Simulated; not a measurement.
Nudged elastic band run: ClGaH6Si

The input (input.yaml):

```yaml
crystal:
  periodic: [false, false, false]
  atoms:
    - { symbol: Ga, position_ang: [-0.002706, 0.334395, 0.236146] }
    - { symbol: Cl, position_ang: [0.447308, 0.379825, 2.390174] }
    - { symbol: H, position_ang: [1.26942, 0.367676, -0.680239] }
    - { symbol: H, position_ang: [-1.52028, 0.544595, -0.106253] }
    - { symbol: Si, position_ang: [0.085149, -2.91379, 1.049449] }
    - { symbol: H, position_ang: [-0.171946, -4.159435, 0.261105] }
    - { symbol: H, position_ang: [1.515398, -2.817524, 1.455444] }
    - { symbol: H, position_ang: [-0.849715, -2.795338, 2.20165] }
    - { symbol: H, position_ang: [-0.207228, -1.763806, 0.097825] }
basis:
  gaussian: { orbitals: def2-mTZVP }
hamiltonian:
  xc: pbe
  dispersion: d4
neb:
  order_check: false
  images: 5
  f_tol: 0.05
  max_iterations: 60
  final_atoms:
    - { symbol: Ga, position_ang: [0.08366362, -0.46690709, -0.25290404] }
    - { symbol: Cl, position_ang: [-0.14594627, 0.45413042, 2.36296981] }
    - { symbol: H, position_ang: [1.3955743, 0.35367582, -0.57637918] }
    - { symbol: H, position_ang: [-1.33037585, 0.07098809, -0.718005] }
    - { symbol: Si, position_ang: [0.23162143, -2.72922564, 0.62896367] }
    - { symbol: H, position_ang: [-0.54322078, -3.76602082, -0.13209572] }
    - { symbol: H, position_ang: [1.62475707, -3.25526383, 0.82075184] }
    - { symbol: H, position_ang: [-0.38222729, -2.70284896, 2.01925543] }
    - { symbol: H, position_ang: [-0.36844623, -0.78192998, 2.7527442] }
  initial_path:
    images:
      - { positions_ang: [[-0.002706, 0.334395, 0.236146], [0.447308, 0.379825, 2.390174], [1.26942, 0.367676, -0.680239], [-1.52028, 0.544595, -0.106253], [0.085149, -2.91379, 1.049449], [-0.171946, -4.159435, 0.261105], [1.515398, -2.817524, 1.455444], [-0.849715, -2.795338, 2.20165], [-0.207228, -1.763806, 0.097825]] }
      - { positions_ang: [[-0.01301192, 0.22596989, 0.16435101], [0.2799487, 0.24321669, 2.46357575], [1.29021549, 0.26474846, -0.70431035], [-1.47559856, 0.35741647, -0.32943315], [0.10320213, -2.77335562, 0.97090111], [-0.32106686, -3.8882025, 0.14203329], [1.52331958, -2.84751866, 1.24218475], [-0.70167296, -2.73518241, 2.18866895], [-0.1199356, -1.67049434, 0.76732963]] }
      - { positions_ang: [[-0.02331784, 0.11754479, 0.09255602], [0.11258941, 0.10660838, 2.5369775], [1.31101098, 0.16182092, -0.72838171], [-1.43091712, 0.17023794, -0.55261329], [0.12125526, -2.63292124, 0.89235323], [-0.47018773, -3.61696999, 0.02296159], [1.53124116, -2.87751331, 1.0289255], [-0.55363093, -2.67502682, 2.1756879], [-0.0326432, -1.57718267, 1.43683427]] }
      - { positions_ang: [[-0.03362376, 0.00911968, 0.02076103], [-0.05476989, -0.02999992, 2.61037925], [1.33180647, 0.05889338, -0.75245306], [-1.38623567, -0.01694059, -0.77579344], [0.13930839, -2.49248685, 0.81380534], [-0.61930859, -3.34573749, -0.09611012], [1.53916274, -2.90750797, 0.81566625], [-0.40558889, -2.61487123, 2.16270685], [0.0546492, -1.48387101, 2.1063389]] }
      - { positions_ang: [[0.00547203, -0.14955591, -0.07046066], [-0.08516202, 0.13137686, 2.52790943], [1.35306241, 0.1571542, -0.69376177], [-1.36761573, 0.01236897, -0.75653063], [0.17007941, -2.57139978, 0.75219145], [-0.59394599, -3.48583193, -0.10810532], [1.56769418, -3.02342659, 0.81736145], [-0.39780169, -2.64419714, 2.11488971], [-0.08638261, -1.24989067, 2.32180733]] }
      - { positions_ang: [[0.04456782, -0.3082315, -0.16168235], [-0.11555414, 0.29275364, 2.44543962], [1.37431836, 0.25541501, -0.63507047], [-1.34899579, 0.04167853, -0.73726781], [0.20085042, -2.65031271, 0.69057756], [-0.56858338, -3.62592638, -0.12010052], [1.59622563, -3.13934521, 0.81905664], [-0.39001449, -2.67352305, 2.06707257], [-0.22741442, -1.01591032, 2.53727577]] }
      - { positions_ang: [[0.08366362, -0.46690709, -0.25290404], [-0.14594627, 0.45413042, 2.36296981], [1.3955743, 0.35367582, -0.57637918], [-1.33037585, 0.07098809, -0.718005], [0.23162143, -2.72922564, 0.62896367], [-0.54322078, -3.76602082, -0.13209572], [1.62475707, -3.25526383, 0.82075184], [-0.38222729, -2.70284896, 2.01925543], [-0.36844623, -0.78192998, 2.7527442]] }
```

Run as:

```bash
$ dft run input.yaml --threads 2 --pin off --max-ram 3072MiB --backend cpu --events-out ev --progress --plain --runs-dir out
```

Output, in part (warnings, iteration lines, the closing report on the highest movable image, with atoms numbered from 0):

```
NEB end point (image 0): max|allowed force component| = 2.855e-2 eV/Å (the criterion of neb.relax_end_points is 1.000e-2)
NEB end point (image 6): max|allowed force component| = 2.172e-2 eV/Å (the criterion of neb.relax_end_points is 1.000e-2)
NEB iter   1: max|band force component| = 1.355e1 eV/Å  barrier→ = 3.7246 eV  barrier← = 2.6043 eV  Δτ_max = 0.2000 Å  (175 SCF iters)
NEB iter   2: max|band force component| = 4.977e0 eV/Å  barrier→ = 1.9959 eV  barrier← = 0.8755 eV  Δτ_max = 0.2000 Å  (140 SCF iters)
NEB iter   3: max|band force component| = 2.148e0 eV/Å  barrier→ = 1.8159 eV  barrier← = 0.6956 eV  Δτ_max = 0.2000 Å  (141 SCF iters)
NEB iter   4: max|band force component| = 1.454e0 eV/Å  barrier→ = 1.5507 eV  barrier← = 0.4303 eV  Δτ_max = 0.2000 Å  (140 SCF iters)
NEB iter   5: max|band force component| = 1.179e0 eV/Å  barrier→ = 1.4669 eV  barrier← = 0.3465 eV  Δτ_max = 0.2000 Å  (137 SCF iters)
NEB iter   6: max|band force component| = 9.695e-1 eV/Å  barrier→ = 1.5084 eV  barrier← = 0.3881 eV  Δτ_max = 0.1731 Å  (132 SCF iters)
NEB iter   7: max|band force component| = 7.083e-1 eV/Å  barrier→ = 1.4532 eV  barrier← = 0.3328 eV  Δτ_max = 0.1892 Å  (133 SCF iters)
NEB iter   8: max|band force component| = 3.700e-1 eV/Å  barrier→ = 1.3909 eV  barrier← = 0.2705 eV  CI = image 4  Δτ_max = 0.1979 Å  (133 SCF iters)
NEB iter   9: max|band force component| = 2.198e-1 eV/Å  barrier→ = 1.4115 eV  barrier← = 0.2911 eV  CI = image 4  Δτ_max = 0.1156 Å  (133 SCF iters)
NEB iter  10: max|band force component| = 1.466e-1 eV/Å  barrier→ = 1.4122 eV  barrier← = 0.2918 eV  CI = image 4  Δτ_max = 0.0550 Å  (132 SCF iters)
NEB iter  11: max|band force component| = 7.671e-2 eV/Å  barrier→ = 1.4086 eV  barrier← = 0.2883 eV  CI = image 4  Δτ_max = 0.0564 Å  (131 SCF iters)
NEB iter  12: max|band force component| = 4.254e-2 eV/Å  barrier→ = 1.4061 eV  barrier← = 0.2858 eV  CI = image 4  Δτ_max = 0.0430 Å  (130 SCF iters)
NEB iter  13: max|band force component| = 9.018e-2 eV/Å  barrier→ = 1.4052 eV  barrier← = 0.2848 eV  CI = image 4  Δτ_max = 0.0666 Å  (27 SCF iters)
NEB iter  14: max|band force component| = 5.653e-2 eV/Å  barrier→ = 1.4042 eV  barrier← = 0.2838 eV  CI = image 4  Δτ_max = 0.0431 Å  (130 SCF iters)
NEB iter  15: max|band force component| = 5.499e-2 eV/Å  barrier→ = 1.4033 eV  barrier← = 0.2829 eV  CI = image 4  Δτ_max = 0.0565 Å  (129 SCF iters)
NEB iter  16: max|band force component| = 4.315e-2 eV/Å  barrier→ = 1.4027 eV  barrier← = 0.2823 eV  CI = image 4  Δτ_max = 0.0254 Å  (129 SCF iters)
NEB iter  17: max|band force component| = 5.064e-2 eV/Å  barrier→ = 1.4022 eV  barrier← = 0.2819 eV  CI = image 4  Δτ_max = 0.0783 Å  (28 SCF iters)
NEB iter  18: max|band force component| = 5.395e-2 eV/Å  barrier→ = 1.4019 eV  barrier← = 0.2815 eV  CI = image 4  Δτ_max = 0.0395 Å  (130 SCF iters)
NEB iter  19: max|band force component| = 2.883e-2 eV/Å  barrier→ = 1.4017 eV  barrier← = 0.2813 eV  CI = image 4  Δτ_max = 0.0000 Å  (256 SCF iters)
Total energy: -72858.04700781 eV, -2677.4838425789 hartree
Atom 0 at    -0.109250    -0.304553    -0.001712 Å, force     0.002149    -0.002198    -0.005493 eV/Å
Atom 1 at     0.227414     0.523723     2.389680 Å, force     0.001167     0.001745     0.002911 eV/Å
Atom 2 at     1.211795     0.126199    -0.725396 Å, force    -0.004103    -0.001295     0.000639 eV/Å
Atom 3 at    -1.618229     0.011659    -0.276501 Å, force    -0.001136    -0.000359     0.001251 eV/Å
Atom 4 at     0.148380    -2.676104     0.911602 Å, force    -0.004981     0.000146     0.005072 eV/Å
Atom 5 at    -0.179660    -3.305178    -0.416937 Å, force     0.002818    -0.000019    -0.001210 eV/Å
Atom 6 at     1.529928    -3.105305     1.295114 Å, force    -0.001523    -0.000310     0.001188 eV/Å
Atom 7 at    -0.836542    -3.201645     1.910423 Å, force     0.002627     0.002468    -0.006679 eV/Å
Atom 8 at     0.191566    -0.892197     1.819027 Å, force     0.002983    -0.000178     0.002321 eV/Å
Dipole moment:    -0.022214    -0.172475    -0.181431 e Å
```

The run converged. The band force fell under the threshold earlier too, but the program's further tests of the path sent the band on. Neighbouring images differ by up to 1.2 eV, so the band resolves the path poorly. A vibrational analysis at the climbing image gives one clearly imaginary mode, 494i cm⁻¹: a first-order saddle point. The orbitals stay closed-shell, which can raise the energy where a bond breaks towards radicals; this wasn't checked here.

Final band (atoms are numbered from 1 in the order of the input):

```
image  path coordinate (Å)  energy (kcal/mol)  Ga1–Cl2 (Å)  Si5–H9 (Å)  Ga1–Si5 (Å)
    0                 0.00                0.0         2.20        1.52         3.35
    1                 1.06                0.6         2.19        1.51         3.54
    2                 2.11                1.0         2.19        1.51         3.57
    3                 3.17                4.0         2.22        1.52         3.13
    4                 4.22               32.3         2.55        2.00         2.55
    5                 5.27               27.2         2.76        2.74         2.43
    6                 6.32               25.8         2.78        2.94         2.43
```

The run took 4.9 min on 2 threads of Intel(R) Xeon(R) Processor @ 2.50GHz (Skylake/Cascade Lake), on a shared host, peak memory 0.16 GiB.
